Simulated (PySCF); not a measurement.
Compounds:

A. SMILES O(C=C)/C(F)=C\OC=O
B. SMILES C1=CC=CC(C#CCN)=C1
C. SMILES C1[SiH2]C[SiH2]C(Cl)[SiH2]1
D. `C(/C#C)(C#N)=C\CC(=C)C`
E. SMILES C=C(C)[Si@@H](Cl)[C@H](C)OC

Spectrum 1. ¹³C{¹H} NMR (computed): δ 29.7 (CH), -12.5 (CH2).

Spectrum 2. ¹³C{¹H} NMR (computed): δ 170.5 (CH), 150.6 (C), 120.9 (CH2), 119.7 (C), 102.3 (C), 89.7 (CH), 82.5 (C), 46.8 (CH2), 25.1 (CH3).

Spectrum 3. ¹³C{¹H} NMR (computed): δ 147.8 (C), 139.1 (CH2), 77.5 (CH), 59.8 (CH3), 26.6 (CH3), 14.0 (CH3).

Spectrum 4. ¹³C{¹H} NMR (computed): δ 138.0 (CH), 133.7 (CH), 132.8 (CH), 128.3 (C), 101.8 (C), 91.2 (C), 36.6 (CH2).

Spectrum 5. ¹³C{¹H} NMR (computed): δ 162.3 (C), 160.6 (CH), 148.0 (CH), 106.1 (CH), 101.6 (CH2).

All values are calculated (PySCF 2.14.0 with density-fitted response routines): GIAO PBE0/pcSseg-1 shieldings, coordinates at the GFN2-xTB level. Relativity neglected, a single conformation, equivalent nuclei averaged, isolated molecule.

References, each an isolated molecule treated in the same way: ¹³C vs TMS. Splittings of carbon signals by F and P are missing where no couplings were computed. Shifts are as computed. Against solution values, carbons near 30 ppm lie about +3 ppm off and those near 130 ppm about +5 ppm; carbons on Cl a further +6 ppm. Of 1211 compounds with measured shifts, 218 miss one by over three times the rms of a fit or turn the order of signals round; such compounds aren't used in these exercises. Carbons bonded to Cl come out too deshielded.

**Question.** Match each spectrum to its structure.

**Answer.** 1–C, 2–D, 3–E, 4–B, 5–A.

- Spectrum 1 (C): 2 ¹³C signals; δC 29.7 is an sp3 CH bonded to Cl and 2 Si; δC -12.5 is an sp3 CH2 bonded to 2 Si.
- Spectrum 2 (D): 9 ¹³C signals; δC 150.6 is a fully substituted alkene carbon; δC 120.9 is a terminal =CH2 carbon.
- Spectrum 3 (E): 6 ¹³C signals; δC 147.8 is a fully substituted alkene carbon; δC 139.1 is a terminal =CH2 carbon.
- Spectrum 4 (B): 7 ¹³C signals; δC 138.0 is an aromatic CH; δC 133.7 is an aromatic CH.
- Spectrum 5 (A): 5 ¹³C signals; δC 162.3 is an alkene carbon bearing oxygen; δC 160.6 is an ester carbonyl carbon.

Cost: 5 timed runs behind this (PBE0/pcSseg-1 NMR shielding; inputs of 14 to 22 atoms) took 23 to 55 s of wall time each (median 46 s), on one thread of Arm Neoverse V1 or Arm Neoverse V2 (where recorded). Some hosts were shared with other jobs.
